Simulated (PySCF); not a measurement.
C₃H₁₁AlO, charge +1, sextet, geometry from GFN2-xTB of the parent state (such geometries of metal compounds can be far from the true shape) (a state made from the parent by changing its charge; the spin is typed, not shown lowest); TPSS/STO-3G (PySCF).

PySCF was given this input:
```python
from pyscf import gto, scf, dft

mol = gto.Mole()
mol.atom = '''
    Al    0.08487367   -0.07642863   -0.14497649
    C     1.25550632    1.37015825   -0.92204381
    H     2.02190194    0.89590059   -1.53555619
    H     1.75557187    1.93697616   -0.13261462
    H     0.68866802    2.05588374   -1.55443853
    C     1.11473257   -1.18249099    1.22806744
    H     1.66684218   -0.53019308    1.90326629
    H     1.81336925   -1.80534239    0.67480085
    H     0.43198358   -1.81635495    1.79200979
    C    -1.27133877   -1.18356833   -1.14145234
    H    -1.91337571   -0.56944639   -1.77605346
    H    -1.89327970   -1.75998259   -0.45161109
    H    -0.73721889   -1.88716018   -1.78078945
    O    -1.08438352    0.98312598    0.91184582
    H    -1.98727626    0.74140728    1.16206695
    H    -0.86887673    1.84228260    1.30141949
'''
mol.basis = 'sto-3g'
mol.charge = 1
mol.spin = 5
mol.verbose = 4
mol.build()

mf = dft.UKS(mol)
mf.xc = 'tpss'
mf.kernel()
```

Output, abridged:

```
PySCF version 2.14.0

[INPUT] verbose = 4
[INPUT] num. atoms = 16
[INPUT] num. electrons = 49
[INPUT] charge = 1
[INPUT] spin (= nelec alpha-beta = 2S) = 5
[INPUT] symmetry False subgroup None
[INPUT] Mole.unit = angstrom
[INPUT] Symbol           X                Y                Z      unit          X                Y                Z       unit  Magmom
[...]
nuclear repulsion = 236.236108913212
number of shells = 28
number of NR pGTOs = 120
number of NR cGTOs = 40
basis = sto-3g
ecp = {}

******** <class 'pyscf.dft.uks.UKS'> ********
method = UKS
initial guess = minao
damping factor = 0
level_shift factor = 0
DIIS = <class 'pyscf.scf.diis.CDIIS'>
diis_start_cycle = 1
diis_space = 8
diis_damp = 0
SCF conv_tol = 1e-09
SCF conv_tol_grad = None
SCF max_cycles = 50
direct_scf = True
direct_scf_tol = 1e-13
number electrons alpha = 27  beta = 22
XC library pyscf.dft.libxc version 7.1.2
    S. Lehtola, C. Steigemann, M. J. T. Oliveira, and M. A. L. Marques,  SoftwareX 7, 1–5 (2018)
XC functionals = tpss
    J. Tao, J. P. Perdew, V. N. Staroverov, and G. E. Scuseria,  Phys. Rev. Lett. 91, 146401 (2003)
    J. P. Perdew, J. Tao, V. N. Staroverov, and G. E. Scuseria,  J. Chem. Phys. 120, 6898 (2004)
    J. Tao, J. P. Perdew, V. N. Staroverov, and G. E. Scuseria,  Phys. Rev. Lett. 91, 146401 (2003)
    J. P. Perdew, J. Tao, V. N. Staroverov, and G. E. Scuseria,  J. Chem. Phys. 120, 6898 (2004)
radial grids:
    Treutler-Ahlrichs [JCP 102, 346 (1995); DOI:10.1063/1.469408] (M4) radial grids

becke partition: Becke, JCP 88, 2547 (1988); DOI:10.1063/1.454033
pruning grids: <function nwchem_prune>
grids dens level: 3
symmetrized grids: False
atomic radii adjust function: <function treutler_atomic_radii_adjust>
small_rho_cutoff = 0
Set gradient conv threshold to 3.16228e-05
tot grids = 183504
init E= -433.06320472436

cycle= 1 E= -432.285218305938  delta_E= 0.778  |g|= 0.35  |ddm|= 4.03

cycle= 2 E= -431.504130547603  delta_E= 0.781  |g|= 1.01  |ddm|= 1.86

cycle= 3 E= -432.291593668252  delta_E= -0.787  |g|= 0.294  |ddm|= 1.74

cycle= 4 E= -432.315648624361  delta_E= -0.0241  |g|= 0.247  |ddm|= 1.46

cycle= 5 E= -432.346951709636  delta_E= -0.0313  |g|= 0.183  |ddm|= 1.15

cycle= 6 E= -432.337946930008  delta_E= 0.009  |g|= 0.204  |ddm|=  1.1

cycle= 7 E= -432.367114613097  delta_E= -0.0292  |g|= 0.135  |ddm|= 0.329

cycle= 8 E= -432.375345786271  delta_E= -0.00823  |g|= 0.102  |ddm|= 0.158

cycle= 9 E= -432.386221028105  delta_E= -0.0109  |g|= 0.0156  |ddm|= 0.261

cycle= 10 E= -432.38587835799  delta_E= 0.000343  |g|= 0.0236  |ddm|= 0.0436

cycle= 11 E= -432.386429030622  delta_E= -0.000551  |g|= 0.00518  |ddm|= 0.0529

cycle= 12 E= -432.386425150061  delta_E= 3.88e-06  |g|= 0.00536  |ddm|= 0.00327

cycle= 13 E= -432.386451692543  delta_E= -2.65e-05  |g|= 0.00163  |ddm|= 0.0103

cycle= 14 E= -432.386451686253  delta_E= 6.29e-09  |g|= 0.00164  |ddm|= 0.00903

cycle= 15 E= -432.386454359624  delta_E= -2.67e-06  |g|= 0.000302  |ddm|= 0.00538

cycle= 16 E= -432.386454444615  delta_E= -8.5e-08  |g|= 8.63e-05  |ddm|= 0.00108

cycle= 17 E= -432.386454452374  delta_E= -7.76e-09  |g|= 1.31e-05  |ddm|= 0.000216

cycle= 18 E= -432.386454452523  delta_E= -1.49e-10  |g|= 4.39e-06  |ddm|= 2.41e-05

Extra cycle  E= -432.386454430379  delta_E= 2.21e-08  |g|= 0.000147  |ddm|= 0.000424
SCF not converged.
SCF energy = -432.386454430379 after 50 cycles  <S^2> = 8.756305  2S+1 = 6.0021013
```

The run did not converge; its last values are not results.
